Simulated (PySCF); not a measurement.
Work out the structure from these simulated measurements.

Formula: C3H10Sn.

| Quantity | Value |
| --- | --- |
| Polarisability | 80.9 au [wB97X-D/def2-SVPD] |
| UV, first state | lowest singlet excitation: 7.22 eV (172 nm, f = 0.026) [TDDFT wB97X-D/def2-SVPD] |
| Dipole | 0.87 D [wB97X-D/def2-SVPD] |
| 13C NMR | chemical shifts (computed TMS as zero) by class: 14.9 (1 C), 9.6 (1 C), -9.4 (1 C) ppm [GIAO KT2/pcSseg-1 (def2-TZVP on Sn)] |
| 1H NMR | chemical shifts (computed TMS as zero) by class: 4.60 (2 H), 1.32 (3 H), 1.02 (2 H), 0.20 (3 H) ppm [GIAO KT2/pcSseg-1 (def2-TZVP on Sn)] |
| Rotational structure | rotational constants A, B, C: 9.312, 2.086, 1.811 GHz [PBE0-D3(BJ)/def2-SVP] |

The electronic properties come from PySCF, for the isolated species, density fitting. Levels stand in brackets. Geometry: PBE0-D3(BJ)/def2-SVP, one conformer, isolated molecule. Atoms past krypton carry effective core potentials; spin–orbit coupling is left out. NMR classes are plain means over equivalent atoms (diastereotopic ones count apart unless rotation or inversion swaps them), as if these changed places fast.

Task: Give a SMILES that accounts for the data.

Result: 3 carbons fall into 3 classes; from least to most shielded: carbon bonded to C and 3 H (14.9 ppm), carbon bonded to C, Sn and 2 H (9.6 ppm), carbon bonded to Sn and 3 H (-9.4 ppm). Hydrogen classes from least to most shielded: 2 H on a tin bonded to 2 C and 2 H (4.60 ppm), 3 H on a carbon bonded to C and 3 H (1.32 ppm), 2 H on a carbon bonded to C, Sn and 2 H (1.02 ppm), 3 H on a carbon bonded to Sn and 3 H (0.20 ppm). By its constants the optimised geometry is an asymmetric top. Structure: SnH2MeEt (`[H][Sn]([H])([CH3])[CH2]C`). Computed isomers that give other values at the same levels: `[H][Sn]([H])([H])[CH](C)C` (lowest singlet excitation: 6.95 eV (178 nm, f = 0.004)); `[H][Sn]([CH3])([CH3])[CH3]` (rotational constant A: 3.918 GHz; this holds for the one conformer computed). The assignments are read from this structure; whether some other isomer fits the data as well wasn't checked. NMR values of atoms bound to Sn lack the spin–orbit term that these neighbours bring.

Wall time of the runs with 14 atoms in the input: KT2/pcSseg-1 Sn:def2-TZVP NMR shielding, 58 s; PBE0-D3(BJ)/def2-SVP geometry optimisation (2 runs), 22 to 99 s each; TDDFT wB97X-D/def2-SVPD (2 runs), 1.8 to 3.9 min each. They ran on one thread of various AMD EPYC and Intel Xeon processors. This isn't a like-for-like benchmark. The hosts were shared, so the times are rough.
